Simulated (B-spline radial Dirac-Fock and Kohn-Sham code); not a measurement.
## Form factor and incoherent scattering function of Rg

System: the Rg atom in the configuration [Rn] 5f14 6d10 7p1 (not the ground configuration).

Level of theory: configuration-average Dirac-Fock orbitals; a radial finite-basis atomic code. f₀ is the Fourier transform of the spherical electron density, S the Waller-Hartree incoherent function, and s = sin θ/λ.

| s (Å⁻¹) | f₀ | S |
| --- | --- | --- |
| 0 | 111.000 | 0.000 |
| 0.05 | 109.388 | 1.958 |
| 0.1 | 105.591 | 5.538 |
| 0.15 | 100.741 | 9.263 |
| 0.2 | 95.431 | 12.681 |
| 0.25 | 90.095 | 15.809 |
| 0.3 | 84.998 | 18.799 |
| 0.35 | 80.260 | 21.702 |
| 0.4 | 75.907 | 24.502 |
| 0.45 | 71.923 | 27.177 |
| 0.5 | 68.275 | 29.715 |
| 0.6 | 61.848 | 34.369 |
| 0.7 | 56.380 | 38.508 |
| 0.8 | 51.697 | 42.248 |
| 0.9 | 47.677 | 45.693 |
| 1 | 44.221 | 48.890 |
| 1.1 | 41.238 | 51.863 |
| 1.2 | 38.643 | 54.642 |
| 1.4 | 34.304 | 59.725 |
| 1.6 | 30.693 | 64.207 |
| 1.8 | 27.511 | 68.013 |
| 2 | 24.648 | 71.169 |
| 2.5 | 18.938 | 77.233 |
| 3 | 15.371 | 82.135 |
| 3.5 | 13.298 | 86.384 |
| 4 | 11.865 | 89.935 |
| 5 | 9.383 | 95.025 |
| 6 | 7.313 | 98.378 |

f₀ starts at the number of electrons, 111, and has fallen to half at s ≈ 0.72 Å⁻¹. The sum of ⟨r²⟩ over the electrons is 95.68 bohr². It fixes the forward electron scattering factor, f_e(0) = (a₀/3)Σ⟨r²⟩ = 16.878 Å.

Values without a named source are computed, but for edge energies of neutral atoms, which are taken from tables.
